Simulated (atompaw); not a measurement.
**What one change does to a pseudopotential (Np, PAW (atompaw))**

atompaw 4.2.0.5 input, output lines left out:

```
Np 93
GGA-PBE scalarrelativistic loggrid 2001 logderivrange -6 5 276
7 7 6 5 0 0
7 0 1.75
7 1 0
6 2 1
5 3 4
0 0 0
c
c
c
c
c
v
v
c
c
c
c
v
v
c
c
c
v
c
v
3
3.00 2.95 2.40 1.90
n
n
y
0.2
n
y
-0.1
n
custom rrkj gramschmidtortho sinc
bessel
2.00
1.95
1.90
2.85
3.00
3.00
1.45
3.00
```

Change: wave 7s (bound): rc 1.95 bohr becomes 7s (bound): rc 2.20 bohr.

Cutoffs: the cutoffs (Ry, on a coarse ladder) from which the occupation-weighted sum of valence levels, in a spherical-Bessel basis at the reference potential, stays within 10 and 1 mRy of its value at 400 Ry; they do not see the model core or the augmentation charge, which bear on the density cutoff.

Problem. What does the change do?

Solution. The potential gets neither clearly harder nor softer (70 Ry and 110 Ry → 70 Ry and 110 Ry); the f channel sets the loose cutoff, while the largest relative change is in s, which becomes softer; neither file shows a bound ghost.

```tsv
quantity	base	changed
cutoff, loose	70 Ry	70 Ry
cutoff, tight	110 Ry	110 Ry
loose cutoff by channel (10 mRy a level)	s 12 Ry, p 15 Ry, d 8 Ry, f 55 Ry	s 10 Ry, p 15 Ry, d 8 Ry, f 55 Ry
bound ghosts	none	none
s: phases at 3.02 bohr within 0.05 rad from the reference energy up to (Ry; the scan ends near 5)	4.0	5.0
p: phases at 3.02 bohr within 0.05 rad from the reference energy up to (Ry; the scan ends near 5)	to the end of the scan	to the end of the scan
d: phases at 3.02 bohr within 0.05 rad from the reference energy up to (Ry; the scan ends near 5)	to the end of the scan	to the end of the scan
f: phases at 3.02 bohr within 0.05 rad from the reference energy up to (Ry; the scan ends near 5)	0.5	0.5
lowest overlap eigenvalue by channel	s 0.28, p 0.00, d 0.96, f 0.19	s 0.08, p 0.00, d 0.96, f 0.19
```

 The cutoffs see the waves, projectors and local potential, not the compensation charge or the core.

Two timed runs behind this took 10 s of wall time each, on one thread (processor not recorded).
